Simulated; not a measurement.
Kinetic energies: the exact non-interacting value of the Kohn-Sham orbitals and orbital-free approximations, as 100 (|E| - |E exact|)/|E exact|, negative where the magnitude is too small. Species: B2+ [He] 2s1; Yb2+ [Xe] 4f14; Ge21+ [Ne] 3s1; K+ [Ar]; Gd3+ [Xe] 4f7. Calculated with a radial shooting solver on a logarithmic mesh with Libxc functionals: non-relativistic Kohn-Sham, PBE, spin-polarised, spherical densities, point nucleus. Every spin shell is full or empty, so the densities are truly spherical. Functionals are evaluated on that one density, not self-consistently.

| functional | B2+ | Yb2+ | Ge21+ | K+ | Gd3+ |
|---|---|---|---|---|---|
| exact (hartree) | 23.3362 | 13391.0 | 1814.56 | 598.913 | 10819.0 |
| Thomas-Fermi | -9.97 | -4.89 | -6.52 | -6.98 | -4.99 |
| TF + vW | +85.07 | +32.20 | +50.11 | +50.56 | +33.31 |
| TF + vW/5 | +9.04 | +2.53 | +4.80 | +4.52 | +2.67 |
| APBEK | +0.35 | -0.02 | +0.53 | +0.25 | +0.03 |
| revAPBEK | +1.18 | +0.13 | +0.85 | +0.57 | +0.19 |
| Perdew 92 | +0.61 | -0.76 | -0.22 | -0.58 | -0.73 |
| Thakkar | +0.62 | -0.81 | +0.12 | -0.14 | -0.73 |
| LKT | +56.23 | +16.70 | +28.61 | +28.54 | +17.38 |
| DePristo-Kress | -0.12 | -0.26 | +0.41 | +0.07 | -0.20 |

Time and hardware: 5 timed runs behind this took 0.23 to 0.96 s of wall time each (median 0.38 s), on one thread (processor not recorded).
